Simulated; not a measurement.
All-electron atom: Cu3+ in [Ne] 3s2 3p4 3d8 4s2 (not the ground configuration).

All-electron calculation, non-relativistic Kohn-Sham, PBE, spin-polarised, spherical densities, point nucleus; open shells are filled with parallel spins first. Program: a radial shooting solver on a logarithmic mesh with Libxc functionals.

Energy parts (hartree):
| part | energy |
|---|---|
| total | -1631.38838 |
| kinetic | 1630.33155 |
| electron-nucleus | -3844.20785 |
| Hartree | 646.97976 |
| exchange-correlation | -64.49184 |

Orbitals (lengths in bohr, moments of r in powers of bohr; r(90%) holds 90 % of the orbital's charge):
| orbital | occ. | eigenvalue (hartree) | <r> | r(90%) |
|---|---|---|---|---|
| 1s up | 1 | -324.3034 | 0.05290 | 0.0942 |
| 1s down | 1 | -324.2595 | 0.05290 | 0.0942 |
| 2s up | 1 | -40.93187 | 0.2386 | 0.369 |
| 2s down | 1 | -40.84468 | 0.2383 | 0.368 |
| 2p up | 3 | -36.24238 | 0.2077 | 0.339 |
| 2p down | 3 | -36.15243 | 0.2075 | 0.339 |
| 3s up | 1 | -6.61117 | 0.6998 | 1.04 |
| 3s down | 1 | -6.37928 | 0.7045 | 1.05 |
| 3p up | 3 | -5.12081 | 0.7168 | 1.09 |
| 3p down | 1 | -4.89393 | 0.7238 | 1.11 |
| 3d up | 5 | -2.57640 | 0.7666 | 1.26 |
| 3d down | 3 | -2.37239 | 0.7872 | 1.31 |
| 4s up | 1 | -1.48087 | 1.923 | 2.80 |
| 4s down | 1 | -1.44878 | 1.957 | 2.84 |
| 4p up | 0 | -1.13997 | 2.170 | 3.19 |
| 4p down | 0 | -1.11661 | 2.212 | 3.24 |

The highest occupied level is 4s down at -39.423 eV. The density falls to 0.001 e/bohr^3 at r = 3.36 bohr. The spin density at the nucleus is 0.269 e/bohr^3 (1s -1.266, 2s -0.984, 3s 1.789, 4s 0.729), a Fermi contact field of 14.1 T. Virial ratio -V/T = 2.00065. Spin moment in Bohr magnetons: 4. Summed over all electrons, <r^2> = 18.44 bohr^2, which gives a Langevin (diamagnetic) susceptibility term of -14.6 x 10^-6 cm^3/mol.

The calculation behind this took 0.2 s of wall time on one thread (processor not recorded).
